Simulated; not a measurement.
A CCSD(T) single point on CH6B2GeO (`[GeH3][CH]1BOB1`).

```yaml
crystal:
  periodic: [false, false, false]
  atoms:
    - {symbol: Ge, position_ang: [-1.493603, 0.478516, 0.163835]}
    - {symbol: C, position_ang: [0.292324, -0.199826, 0.601780]}
    - {symbol: B, position_ang: [1.415909, 0.540801, -0.196450]}
    - {symbol: O, position_ang: [1.462336, -0.286386, -1.319729]}
    - {symbol: B, position_ang: [0.824343, -1.199117, -0.478267]}
    - {symbol: H, position_ang: [-1.754920, 1.779757, 0.941714]}
    - {symbol: H, position_ang: [-2.552195, -0.564501, 0.561449]}
    - {symbol: H, position_ang: [-1.582813, 0.753748, -1.345829]}
    - {symbol: H, position_ang: [0.333844, -0.387524, 1.673273]}
    - {symbol: H, position_ang: [2.204827, 1.410290, 0.016580]}
    - {symbol: H, position_ang: [0.915247, -2.382857, -0.597757]}
basis:
  gaussian: {orbitals: def2-SVP}
correlation: {method: ccsd_t}
```

```sh
$ dft run in.yaml --threads 4 --pin off --events-out ev --progress --plain
```

The program prints (abridged):

```
Functional definition: HF
1184 factors; integrals over basis functions are off by at most 1.3e-3 eV
mean field evaluation 1: about -60966.8330 eV, gradient 3.7e1 eV
mean field evaluation 2: about -60966.9150 eV, gradient 3.7e1 eV
mean field evaluation 4: about -60970.4821 eV, gradient 4.0e0 eV
mean field evaluation 8: about -60970.5420 eV, gradient 4.7e-4 eV
mean field -60970.54198268 eV, -2240.6260905459 hartree, gradient 7.0e-6 eV, S^2 0.000000; 0 other end points of the search recorded, 0 dependent functions left out
13 core orbitals not correlated: weight in the atoms' cores, before any rotation towards them, 1.000 or more for the frozen orbitals, at most 0.000 for the correlated occupied ones
reference -60970.54198268 eV, -2240.6260905459 hartree; 18, 18 occupied and 87, 87 virtual orbitals, 1184 factors
second order -19.50805248 eV of doubles, -0.00000000 eV of singles
cycle   1  -19.77794232 eV  change   -2.7e-1 eV  update   1.1e-1
cycle   2  -20.40337951 eV  change   -6.3e-1 eV  update   3.4e-2
cycle   3  -20.53069505 eV  change   -1.3e-1 eV  update   1.8e-2
cycle   4  -20.51773328 eV  change    1.3e-2 eV  update   4.9e-3
cycle   5  -20.51701603 eV  change    7.2e-4 eV  update   2.3e-3
cycle   6  -20.51728782 eV  change   -2.7e-4 eV  update   7.4e-4
cycle   7  -20.51692171 eV  change    3.7e-4 eV  update   2.9e-4
cycle   8  -20.51696200 eV  change   -4.0e-5 eV  update   1.1e-4
cycle   9  -20.51700813 eV  change   -4.6e-5 eV  update   4.1e-5
cycle  10  -20.51699794 eV  change    1.0e-5 eV  update   1.4e-5
perturbative correction -0.65961290 eV, -0.0242403268 hartree
Total energy: -60991.71859352 eV, -2241.4043166400 hartree
```

Run time 4.7 s (4 threads of a server CPU on a shared host); peak host memory 0.66 GiB.

The correlation energy is -21.177 eV, 3.1 % of it from (T); the T1 diagnostic reads 0.0134.

Hardware for the timed runs behind this: 4 threads of Intel Xeon 6975P-C. The machines were shared, and the program was a development build.
